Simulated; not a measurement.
Geometry optimisation, DFT PBE, scalar-relativistic, plane waves, PAW.

input.yaml

```yaml
crystal:
  lattice:
    - [7.67918, 0.0, 0.0]
    - [3.83959, 6.650365, 0.0]
    - [0.0, 0.0, 20.868765]
  atoms:
    - { symbol: H, position: [0.1666667, 0.1666667, 0.0479185] }
    - { symbol: H, position: [0.6666667, 0.1666667, 0.0479185] }
    - { symbol: H, position: [0.1666667, 0.6666667, 0.0479185] }
    - { symbol: H, position: [0.6666667, 0.6666667, 0.0479185] }
    - { symbol: Si, position: [0.1666667, 0.1666667, 0.1197963] }
    - { symbol: Si, position: [0.6666667, 0.1666667, 0.1197963] }
    - { symbol: Si, position: [0.1666667, 0.6666667, 0.1197963] }
    - { symbol: Si, position: [0.6666667, 0.6666667, 0.1197963] }
    - { symbol: Si, position: [-0.1666667, 0.3333333, 0.1573525] }
    - { symbol: Si, position: [0.3333333, 0.3333333, 0.1573525] }
    - { symbol: Si, position: [-0.1666667, 0.8333333, 0.1573525] }
    - { symbol: Si, position: [0.3333333, 0.8333333, 0.1573525] }
    - { symbol: Si, position: [-0.1666667, 0.3333333, 0.2700213] }
    - { symbol: Si, position: [0.3333333, 0.3333333, 0.2700213] }
    - { symbol: Si, position: [-0.1666667, 0.8333333, 0.2700213] }
    - { symbol: Si, position: [0.3333333, 0.8333333, 0.2700213] }
    - { symbol: Si, position: [0.0, 0.0, 0.3075776] }
    - { symbol: Si, position: [0.5, 0.0, 0.3075776] }
    - { symbol: Si, position: [0.0, 0.5, 0.3075776] }
    - { symbol: Si, position: [0.5, 0.5, 0.3075776] }
    - { symbol: H, position: [0.0, 0.5, 0.3770594] }
    - { symbol: H, position: [0.5, 0.5, 0.3770594] }
    - { symbol: Hf, position: [0.4917952, 0.16901, 0.4958973] }
    - { symbol: Cl, position: [0.6373113, 0.3517592, 0.4588774] }
    - { symbol: Cl, position: [0.1638141, 0.314431, 0.4588774] }
    - { symbol: Cl, position: [0.6744144, -0.1589664, 0.4588774] }
    - { symbol: Cl, position: [0.4917952, 0.16901, 0.6070683] }
basis:
  ecutwfc: 420.0
kpoints:
  mp_grid: { grid: [2, 2, 1] }
hamiltonian:
  xc: pbe
  pseudopotentials: { kind: paw, paw: { folder: soft_1 } }
scf:
  occupations: { method: fermi_dirac, width: 0.05 }
  lower_state_search: "off"
relax:
  f_tol: 0.03
  max_steps: 60
  adjacent_minimum: "off"
  constraints: [{ sites: [0, 1, 2, 3, 4, 5, 6, 7] }]
```

Launched with:

```bash
$ dft run input.yaml --threads 2 --pin off --max-ram 5120MiB --backend cpu --events-out ev --progress --plain --runs-dir out
```

Question: Where does it end, and by what steps?

Answer: The run converged. The force dipped under the threshold on the way, but the program's further checks kept it going. Limits of this set-up: coarse k mesh, slab without dipole correction, no dispersion correction for a molecule that may bind weakly. After 24 steps the energy has fallen by 1.133 eV; Cl24 moved furthest, 2.19 Å.

```csv
step,energy less start (eV),largest force component (eV/Å),accepted
0,0.0000,1.407,yes
1,-0.4586,0.377,yes
2,-0.6280,0.174,yes
3,-0.7292,0.110,yes
4,-0.7974,0.101,yes
5,-0.8476,0.136,yes
6,-0.8941,0.259,yes
7,-1.0179,0.472,yes
8,-1.0821,0.405,yes
9,-1.1056,0.220,yes
10,-1.1205,0.108,yes
11,-1.1231,0.038,yes
12,-1.1244,0.031,yes
13,-1.1254,0.021,yes
14,-1.1261,0.024,yes
15,-1.1267,0.042,yes
16,-1.1276,0.092,yes
17,-1.1286,0.053,yes
18,-1.1297,0.035,yes
19,-1.1307,0.067,yes
20,-1.1313,0.091,yes
21,-1.1320,0.043,yes
22,-1.1323,0.041,yes
23,-1.1329,0.022,yes
24,-1.1331,0.023,yes
```

```xyz
27
Lattice="7.6792 0.0000 0.0000 3.8396 6.6504 0.0000 0.0000 0.0000 20.8688" Properties=species:S:1:pos:R:3
H 1.920 1.108 1.000
H 5.759 1.108 1.000
H 3.840 4.434 1.000
H 7.679 4.434 1.000
Si 1.920 1.108 2.500
Si 5.759 1.108 2.500
Si 3.840 4.434 2.500
Si 7.679 4.434 2.500
Si -0.002 2.212 3.284
Si 3.838 2.219 3.229
Si 1.914 5.541 3.276
Si 5.775 5.549 3.303
Si -0.036 2.059 5.638
Si 3.793 2.179 5.578
Si 2.003 5.496 5.664
Si 5.540 5.487 5.712
Si -0.073 -0.016 6.801
Si 3.768 -0.141 5.806
Si 1.853 3.248 6.371
Si 5.745 3.227 6.378
H 1.937 3.244 7.871
H 5.675 3.210 7.879
Hf 4.860 0.561 11.673
Cl 6.724 1.934 11.678
Cl 3.095 1.652 10.648
Cl 5.315 -1.378 10.498
Cl 4.282 0.030 13.851
```

Whether the end is a true minimum wasn't checked by a vibrational analysis.

The run took 3.7 min on 2 threads of Arm Neoverse V2 (shared host), peak memory 1.6 GiB.
